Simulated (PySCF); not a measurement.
# `C=C1C(=C)CCC1`, C7H10

Geometry:
```csv
atom,x (Å),y (Å),z (Å)
C1,1.990,-0.947,-0.147
C2,0.733,-0.519,-0.130
C3,-0.479,-1.409,-0.224
C4,-1.607,-0.564,0.371
C5,-1.234,0.864,-0.031
C6,0.273,0.867,-0.011
C7,1.027,1.954,0.104
H8,2.826,-0.273,-0.083
H9,2.225,-1.995,-0.226
H10,-0.685,-1.622,-1.277
H11,-0.340,-2.359,0.291
H12,-1.597,-0.653,1.459
H13,-2.591,-0.860,0.010
H14,-1.578,1.069,-1.049
H15,-1.661,1.618,0.628
H16,2.102,1.909,0.107
H17,0.589,2.933,0.198
```

The calculation used PySCF 2.14.0, quadratic response B3LYP/def2-SVPD first hyperpolarisability, Taylor convention, gas phase. Geometry: GFN2-xTB.

Question: Give the tensor of the second harmonic β(−2ω;ω,ω) at 1064 nm in the axes of these coordinates.

Answer: In au, Taylor convention; rows are the first index (the induced dipole):
|  | xx | yy | zz | xy | xz | yz |
| --- | --- | --- | --- | --- | --- | --- |
| x | -34.7 | +3.9 | -1.7 | -14.4 | +5.4 | +2.4 |
| y | -11.1 | +0.1 | -0.2 | -6.0 | +1.5 | +1.8 |
| z | +4.8 | +1.4 | -2.5 | +1.4 | -2.1 | -0.3 |

Norm of βᵢ = ⅓ Σⱼ (βᵢⱼⱼ + βⱼᵢⱼ + βⱼⱼᵢ): 41.8 au, hyper-Rayleigh value 17.3 au.

Cost: the PySCF run behind this (17 atoms in its input) took 62 s on one thread of Arm Neoverse N1, with a peak memory of 0.74 GiB. The host was shared, so the time is rough.
